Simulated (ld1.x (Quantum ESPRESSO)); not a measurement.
tungsten (W): TM pseudisation with PBE, scalar-relativistic reference atom.

The input file (ld1.x (Quantum ESPRESSO) 7.5):

```
&input
   title='W', zed=74., rel=1, dft='PBE', iswitch=3,
   config='[Xe] 4f14 5d4 6s2 6p0',
   nld=3, rlderiv=2.20, eminld=-8.0, emaxld=5.0, deld=0.04
 /
 &inputp
   pseudotype=2, tm=.true., lloc=1,
   nlcc=.false.,
   file_pseudopw='W.UPF', file_wfcaegen='ae.wfc', file_wfcncgen='nc.wfc', file_beta='beta', file_chi='chi'
 /
3
5S  1  0   2.00   0.00  1.00  1.00  0.0
5D  3  2   4.00   0.00  1.95  1.95  0.0
5P  2  1   6.00   0.00  2.00  2.00  0.0
 &test
   configts(1)='5s2 5p6 5d4 6s2 6p0'
 /
```

Command:

```bash
ld1.x < W.in > W.out
```

Resulting log (shortened: banner, matrices, multipoles, cross overlaps and the repeated all-electron block are left out):

```
[... start of the log left out ...]
     s(5D/5D) =  1.000000  <r> =   2.0741  <r2> =    5.2814  r(max) =   1.4858
     s(6S/6S) =  1.000000  <r> =   3.1762  <r2> =   11.5366  r(max) =   2.6736
     s(6P/6P) =  1.000000  <r> =   4.8422  <r2> =   27.6044  r(max) =   3.7469

     ------------------------ End of All-electron run ------------------------

     --------------------- Generating NC pseudopotential ---------------------

      Generating local pot.: lloc=1, matching radius rcloc =   2.0000

      Wfc   5S  rcut= 0.996  Using Troullier-Martins method

      Wfc   5D  rcut= 1.956  Using Troullier-Martins method

       Warning: n=2, l=0 expected 1 nodes, found 2
       Setting wfc to zero for this iteration
       (This warning will only be printed once per wavefunction)

     ------------------- End of pseudopotential generation -------------------

     Computing logarithmic derivative in   2.20275

       Warning: n=1, l=0 expected 0 nodes, found 1
       Setting wfc to zero for this iteration
       (This warning will only be printed once per wavefunction)

       Warning: n=3, l=2 expected 0 nodes, found 1
       Setting wfc to zero for this iteration
       (This warning will only be printed once per wavefunction)

 %%%%%%%%%%%%%%%%%%%%%%%%%%%%%%%%%%%%%%%%%%%%%%%%%%%%%%%%%%%%%%%%%%%%%%%%%%%%%%
     Error in routine run_pseudo (1):
     Errors in PS-KS equation
 %%%%%%%%%%%%%%%%%%%%%%%%%%%%%%%%%%%%%%%%%%%%%%%%%%%%%%%%%%%%%%%%%%%%%%%%%%%%%%

     stopping ...
```

The run stopped because the pseudo-atom solver did not find the valence states with the expected number of nodes, which is the usual sign of a ghost state.

The run took about 0.56 s on one core of a shared server CPU.
